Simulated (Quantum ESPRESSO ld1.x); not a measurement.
Values are calculated unless marked as measured or tabulated.
Np, configuration [Rn] 5f4 6d1 7s2.

Level of theory: Dirac Kohn-Sham, LDA (Slater exchange, Perdew-Zunger correlation), spin-unpolarised, spherical densities, point nucleus; open shells are shared between the two j in proportion to 2j + 1 (ld1.x of Quantum ESPRESSO 7.5).

Energy parts (Ry):
part                      energy
total                  -57730.00
kinetic                 71266.69
electron-nucleus      -149543.78
Hartree                 21494.79
exchange-correlation     -947.69

Orbitals (lengths in bohr, moments of r in powers of bohr; <r^-3> diverges for s and p1/2; r(max) is where P^2 peaks):
orbital     occ.  eigenvalue (Ry)  <r^-3>  r(max)      <r>  small-component weight
1s1/2          2         -8735.43       -  0.0079  0.01343                1.31e-01
2s1/2          2         -1638.24       -   0.048  0.05558                3.09e-02
2p1/2          2         -1580.23       -   0.035  0.04495                3.10e-02
2p3/2          4         -1283.44   36730   0.043  0.05532                2.61e-02
3s1/2          2         -415.024       -   0.135   0.1448                1.06e-02
3p1/2          2         -388.681       -   0.125   0.1360                1.06e-02
3p3/2          4         -320.108    9148   0.142   0.1546                9.12e-03
3d3/2          4         -278.585    1631   0.110   0.1332                9.02e-03
3d5/2          6         -264.754    1247   0.115   0.1387                8.66e-03
4s1/2          2         -106.428       -   0.300   0.3145                3.87e-03
4p1/2          2         -94.5401       -   0.295   0.3127                3.77e-03
4p3/2          4         -76.5439    2427   0.330   0.3496                3.20e-03
4d3/2          4         -57.6693   407.1   0.317   0.3458                3.00e-03
4d5/2          6         -54.3723   302.7   0.327   0.3568                2.86e-03
4f5/2          6         -29.5290   75.22   0.279   0.3449                2.52e-03
4f7/2          8         -28.6615   70.30   0.283   0.3503                2.47e-03
5s1/2          2         -23.8524       -   0.621   0.6529                1.26e-03
5p1/2          2         -19.1925       -   0.636   0.6784                1.17e-03
5p3/2          4         -14.8465   583.7   0.711   0.7581                9.70e-04
5d3/2          4         -8.04050   81.19   0.764   0.8465                7.75e-04
5d5/2          6         -7.39485   59.47   0.789   0.8746                7.31e-04
5f5/2    1.71429         -0.35510   6.541    1.01    1.393                3.27e-04
5f7/2    2.28571         -0.28410   5.898    1.04    1.444                3.10e-04
6s1/2          2         -3.66762       -    1.32    1.438                3.09e-04
6p1/2          2         -2.31071       -    1.44    1.608                2.46e-04
6p3/2          4         -1.59937   90.78    1.63    1.856                1.85e-04
6d3/2        0.4         -0.20245   5.102    2.31    3.099                6.59e-05
6d5/2        0.6         -0.16409   3.389    2.44    3.329                5.68e-05
7s1/2          2         -0.32953       -    3.39    3.968                3.80e-05

The highest occupied level is 6d5/2 at -2.233 eV. The density falls to 0.001 e/bohr^3 at r = 5.31 bohr. For comparison, the ionisation energy in NIST's Atomic Spectra Database is 6.266 eV (measured). In exact Kohn-Sham theory the highest level is minus the ionisation energy, but local and semilocal functionals leave it too shallow, through self-interaction and a potential that decays too fast; potentials with the right tail come closer. Summed over all electrons, <r^2> = 102.4 bohr^2, which gives a Langevin (diamagnetic) susceptibility term of -81.1 x 10^-6 cm^3/mol.

Beside tabulated values, note that spin-unpolarised runs miss the spin-polarisation part of the exchange energy of open shells.

Cost: the run behind this took 1.3 s (wall time) on one thread (processor not recorded).
